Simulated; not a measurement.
Reactions of C4H8BF, SMILES `CC(C)=CBF`.

Computed with an electronic-structure code on PBE0-D4/def2-TZVP structures; ΔE is electronic, products minus reactants. CCSD(T)/CBS is the MP2 limit (def2-TZVPP, def2-QZVPP) plus CCSD(T) − MP2 in def2-TZVPP, frozen cores. This one scheme is used for every species. DFT in def2-TZVPP. B3LYP here is the variant with VWN-RPA as its local correlation; programs differ in this. Elements past krypton have def2 core potentials. For Br, Ge, Sn outer-core shells are correlated without core-valence functions, which leaves a few kJ/mol of doubt a bond. Scalar relativity is left out up to krypton. One conformer a species, not always the lowest.

```tsv
reaction	B3LYP-D4 (kJ/mol)	r2SCAN-D4 (kJ/mol)	CCSD(T)/CBS(def2) (kJ/mol)
`CC(C)=CBF` + `N[CH2][SnH3]` → `FBN[CH2][SnH3]` + `C=C(C)C`	-114	-112	-113
`CC(C)=CBF` + HBr → `CC(C)=CBr` + `BF`	83	88	80
`CC(C)=CBF` + `C[NH][GeH3]` → `C[N]([GeH3])BF` + `C=C(C)C`	-114	-112	-117
`CC(C)=CBF` + H₂S → `FBS` + `C=C(C)C`	-47	-50	-49
`CC(C)=CBF` + `OC(F)(F)F` → `FBOC(F)(F)F` + `C=C(C)C`	-97	-95	-99
`CC(C)=CBF` + H–F → `FBF` + `C=C(C)C`	-132	-131	-128
```

Largest T1 diagnostic: 0.014, for `FBS`.

Wall times of runs on species here (2 to 14 atoms): PBE0-D4/def2-TZVPP single point (15 runs), 0.15 to 7.5 s each; PBE0-D4/def2-TZVP vibrational analysis (14 runs), 1.2 s to 7.5 min each. They ran on 2 to 4 threads of various AMD EPYC, Arm Neoverse and Intel Xeon processors (where recorded). Some hosts were shared, so the times are rough. The program was a development build.
